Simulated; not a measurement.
The gradient vanishes at this geometry of AsH5.

```xyz
6

As     0.0000     0.0000    -0.0413
H      0.0000     0.0000     1.4463
H      1.5279     0.0000    -0.3513
H      0.0000     1.5279    -0.3513
H     -1.5279     0.0000    -0.3513
H      0.0000    -1.5279    -0.3513
```
Charge 0, spin multiplicity 1.

Minimum or saddle, according to Hartree-Fock/def2-TZVP, restricted as run?

First-order saddle, 484i cm⁻¹. Modes (cm⁻¹): 484i, 1010, 1010, 1016, 1237, 1237, 1510, 1793, 2024, 2024, 2216, 2464. The lowest imaginary mode moves mainly H4, H3, H6, H5. Stepping along it and relaxing lowers the energy by 0.144 eV: the bonds are kept, as the stereoisomer [H][As@TB15]([H])([H])([H])[H], in a shape that is trigonal bipyramidal (that point against this one: As–H 1.51/1.59 against 1.49/1.56 Å; sorted bond angles differing by up to 37°), and the point group is then D3h (minimum).
